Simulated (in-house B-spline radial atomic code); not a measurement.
Levels of two electrons outside the bare core along the 2-electron series, above the ground level 1s2 J0; labels give the leading configuration and J, and a prime marks the next level of the same label. Computed with an all-electron radial atomic-structure program (B-spline basis): configuration interaction with many-body perturbation theory for the core, Breit and QED.

| ion | Z | first ionisation energy (eV) | excitation of 1s2s J1 (eV) | core correlation Breit and QED part of 1s2s J1 (eV) | excitation of 1s3s J1 (eV) | core correlation Breit and QED part of 1s3s J1 (eV) | excitation of 1s2p J0 (eV) | core correlation Breit and QED part of 1s2p J0 (eV) | excitation of 1s2p J1 (eV) | core correlation Breit and QED part of 1s2p J1 (eV) |
| --- | --- | --- | --- | --- | --- | --- | --- | --- | --- | --- |
| Th88+ | 90 | 123079.6 | 91277.6 | -508.3 | 109438 | -540.63 | 91519.5 | -416.04 | 91418.5 | -545.23 |
| Pa89+ | 91 | 126293.2 | 93629.3 | -527.79 | 112295 | -561.62 | 93878 | -431.44 | 93771.7 | -566.28 |
| U90+ | 92 | ? | ? | ? | ? | ? | ? | ? | ? | ? |
| Np91+ | 93 | ? | ? | ? | ? | ? | ? | ? | ? | ? |
| Pu92+ | 94 | 136290.3 | 100933 | -590.08 | 121182 | -628.82 | 101198 | -480.45 | 101075 | -633.61 |

(1) Fill in the row of U90+.

(2) Fill in the row of Np91+.

## Answers

(1) first ionisation energy (eV): 129557.6; excitation of 1s2s J1 (eV): 96015.6; core correlation Breit and QED part of 1s2s J1 (eV): -547.94; excitation of 1s3s J1 (eV): 115196; core correlation Breit and QED part of 1s3s J1 (eV): -583.35; excitation of 1s2p J0 (eV): 96269.3; core correlation Breit and QED part of 1s2p J0 (eV): -447.36; excitation of 1s2p J1 (eV): 96157.5; core correlation Breit and QED part of 1s2p J1 (eV): -588.06.

(2) first ionisation energy (eV): 132898.6; excitation of 1s2s J1 (eV): 98457.1; core correlation Breit and QED part of 1s2s J1 (eV): -568.65; excitation of 1s3s J1 (eV): 118167; core correlation Breit and QED part of 1s3s J1 (eV): -605.67; excitation of 1s2p J0 (eV): 98718; core correlation Breit and QED part of 1s2p J0 (eV): -463.61; excitation of 1s2p J1 (eV): 98600.4; core correlation Breit and QED part of 1s2p J1 (eV): -610.43.

Timing: 5 timed runs behind this took 17 s to 1.9 min of wall time each (median 60 s), on one thread (processor not recorded).
